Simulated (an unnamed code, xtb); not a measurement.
# Isomers of C5H5BO2 in order of energy

8 gas-phase structures of C5H5BO2, from a drawn sample of its isomers (lower ones may exist). Each was relaxed with GFN2-xTB; where two conformers were screened, the lower at r2SCAN-D4/def2-SVP is listed:

A. `BC1=CC(=O)C=CO1`, a singlet
B. `C#CC1=CO[BH2-][O+]=C1`, a singlet
C. `C#C[B@H-]1OC=CC=[O+]1`, a singlet
D. `BC1=CC(=O)OC=C1`, a singlet
E. `BC1=CC=COC1=O`, a singlet
F. `CC#CC#CB(O)O`, a singlet
G. `C#CC1=[O+][BH2-]OC=C1`, a singlet
H. `C#CC#CCB(O)O`, a singlet

Problem. Estimate their order in r2SCAN-D4/def2-SVP energy at these geometries, lowest first.

Solution. Calculated order at r2SCAN-D4/def2-SVP: F (0.0), H (5.8), E (19.4), C (21.0), D (24.5), A (32.0), B (32.6), G (33.8) kcal/mol. Less than 1 kcal/mol parts A and B, so the order within that pair means little.

Energies above the lowest of each column, in kcal/mol; the last columns are at B3LYP/def2-SVP geometries and were run for some of them only (a dash: not run or not comparable):

```csv
structure,GFN2-xTB,HF/STO-3G,r2SCAN-D4/def2-SVP,B3LYP/def2-SVP,CCSD(T)/def2-SVP + ΔMP2/def2-TZVPP
F,4.6,0.0,0.0,0.0,0.0
H,10.2,9.1,5.8,6.3,4.5
E,0.0,14.0,19.4,24.5,30.9
C,14.2,6.1,21.0,–,–
D,1.7,18.8,24.5,–,–
A,7.8,23.8,32.0,–,–
B,6.3,14.0,32.6,–,–
G,6.4,17.2,33.8,–,–
```

CCSD(T)/def2-SVP + ΔMP2/def2-TZVPP puts F lowest of those it was run on; GFN2-xTB picks E. Flexible structures stand in one conformer each, not always the lowest. Frequencies (GFN2-xTB) were run for E, F, H alone. ΔMP2 is the change of the MP2 energy from the smaller to the larger basis.

Over these structures GFN2-xTB departs from r2SCAN-D4/def2-SVP by 11.6 kcal/mol on average once a common shift is removed. The r2SCAN-D4/def2-SVP energy: about 1.5 s on a shared host (unnamed code).

Hardware for the timed runs behind this: 4 threads of Arm Neoverse V2. The machines were shared, and the unnamed code was a development build.
